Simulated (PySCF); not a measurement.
Cost of one run: spin–spin coupling job, `CN1CCOCC1`.

Method: B3LYP/pcJ-1 indirect spin-spin coupling, non-relativistic, gas phase (PySCF 2.14.0, density-fitted response routines). Geometry: GFN2-xTB. Work: spin–spin couplings from 17 perturbed nuclei, spin–dipole term for 1 of them, density fitting. The input is one job of a driver script: a line of settings, then coordinates in Å.

Command:
```bash
OMP_NUM_THREADS=1 python probes_run.py task.json out
```

Input:
```
{"job": {"kind": "j", "xc": "B3LYP", "basis": "pcJ-1"}, "charge": 0, "multiplicity": 1}
C      2.124607    -0.153812    -0.063230
N      0.725969    -0.043699     0.285186
C     -0.040427    -1.190407    -0.170939
C     -1.486732    -1.043677     0.301202
O     -2.068081     0.143340    -0.184674
C     -1.321637     1.261091     0.235445
C      0.128979     1.173054    -0.237810
H      2.290953    -0.196665    -1.151234
H      2.531362    -1.058104     0.386928
H      2.657809     0.707239     0.336888
H      0.393389    -2.097609     0.255074
H     -0.026135    -1.274457    -1.273130
H     -1.505275    -1.043208     1.401698
H     -2.102290    -1.863117    -0.074141
H     -1.815946     2.137076    -0.188290
H     -1.335779     1.325930     1.333981
H      0.689386     2.031686     0.138117
H      0.151089     1.191656    -1.342726
```

Hardware: an x86-64 server with one thread, no GPU (shared host).

Q: How large is the basis?

A: 299 functions for 56 electrons, with 1071 fitting functions; the fitted three-index integrals, 1071 × 299 × 300/2 numbers of 8 bytes, come to 370 MiB.

Q: Estimate the wall time.

A: About 84 s. The SCF took 13 cycles.

Q: At this speed, how long would 5000 such jobs take on 32 cores, one job a core?

A: 5000/32 gives 157 rounds of 84 s, about 3.7 h of wall time and 120 core-hours, if the jobs don't slow each other.

The SCF part of the output:
```
coarse grid: 14400 points
cycle   1  E = -326.9765894885  dE =  8.111e-01  |g| = 6.366e-01  |ddm| = 3.294e+00
cycle   2  E = -326.8856354681  dE =  9.095e-02  |g| = 9.566e-01  |ddm| = 1.505e+00
cycle   3  E = -327.0536886277  dE = -1.681e-01  |g| = 1.084e-01  |ddm| = 1.017e+00
cycle   4  E = -327.0554356482  dE = -1.747e-03  |g| = 4.416e-02  |ddm| = 1.016e-01
cycle   5  E = -327.0558651538  dE = -4.295e-04  |g| = 1.154e-02  |ddm| = 4.467e-02
cycle   6  E = -327.0558904035  dE = -2.525e-05  |g| = 4.081e-03  |ddm| = 1.293e-02
cycle   7  E = -327.0558935277  dE = -3.124e-06  |g| = 6.648e-04  |ddm| = 3.358e-03
final grid: 137336 points
cycle   8  E = -327.1232261753  dE = -1.531e-04  |g| = 8.278e-03  |ddm| = 2.729e-02
cycle   9  E = -327.1232157547  dE =  1.042e-05  |g| = 1.087e-02  |ddm| = 1.309e-02
cycle  10  E = -327.1232401509  dE = -2.440e-05  |g| = 1.404e-03  |ddm| = 7.794e-03
cycle  11  E = -327.1232404085  dE = -2.576e-07  |g| = 7.260e-04  |ddm| = 1.652e-03
cycle  12  E = -327.1232405054  dE = -9.696e-08  |g| = 6.262e-05  |ddm| = 5.728e-04
cycle  13  E = -327.1232405061  dE = -6.544e-10  |g| = 2.167e-05  |ddm| = 6.286e-05
converged SCF energy = -327.1232405061
```

On the final grid dE counts from the start density on that grid.

Times come from a shared host and carry two figures at best.
